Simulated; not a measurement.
`N=C(N)Br` and `C[SiH2]C(=N)N` differ in one atom or group.

PBE0-D4/def2-TZVP geometries, multiplicity 1. Each molecule was computed in one conformer, which needn't be the lowest.

Scalar relativity is left out up to krypton.

```tsv
property	`N=C(N)Br`
LUMO energy (PBE0/def2-TZVPP) / eV	-0.11
HOMO energy (ωB97M-V/def2-TZVPP) / eV	-9.91
HOMO–LUMO gap (B3LYP/def2-TZVPP) / eV	6.99
HOMO–LUMO gap (ωB97M-V/def2-TZVPP) / eV	11.64
size of the dipole moment (B3LYP/def2-TZVPP) / D	3.89
HOMO energy (B3LYP/def2-TZVPP) / eV	-7.41
```

(1) What does the change do to each property? (Best estimate.)

Answers

(1) The program gave:
| property | `C[SiH2]C(=N)N` | shift |
| --- | --- | --- |
| LUMO energy (PBE0/def2-TZVPP) / eV | 0.17 | 0.28 |
| HOMO energy (ωB97M-V/def2-TZVPP) / eV | -9.35 | 0.56 |
| HOMO–LUMO gap (B3LYP/def2-TZVPP) / eV | 6.77 | -0.22 |
| HOMO–LUMO gap (ωB97M-V/def2-TZVPP) / eV | 11.41 | -0.23 |
| size of the dipole moment (B3LYP/def2-TZVPP) / D | 2.63 | -1.26 |
| HOMO energy (B3LYP/def2-TZVPP) / eV | -6.84 | 0.57 |

With PBE0 the HOMO rises by 0.59 eV and the LUMO rises by 0.28 eV, so the gap narrows by about 0.31 eV. PBE moves the HOMO by 0.58 eV and ωB97M-V by 0.56 eV. Dipoles are sizes alone; their direction can turn.

B3LYP here is the variant with VWN-RPA as its local correlation; programs differ in this.

Spin–orbit coupling is left out; it splits and shifts lone-pair levels of the heavy atoms by tenths of an eV.

Positive LUMOs are unbound, so they and the gaps depend on the basis.

Wall times of runs on species here (7 to 13 atoms): PBE0-D4/def2-TZVPP single point (2 runs), 1.7 to 3.1 s each; B97M-V/def2-TZVPP single point, 4.7 s; wB97M-V/def2-TZVPP single point (2 runs), 6 to 13 s each; PBE0-D4/def2-TZVP relaxation (2 runs), 15 to 44 s each; PBE0-D4/def2-TZVP vibrational analysis, 52 s. They ran on 4 threads of Arm Neoverse V1 (where recorded). Some hosts were shared, and the program was a development build.
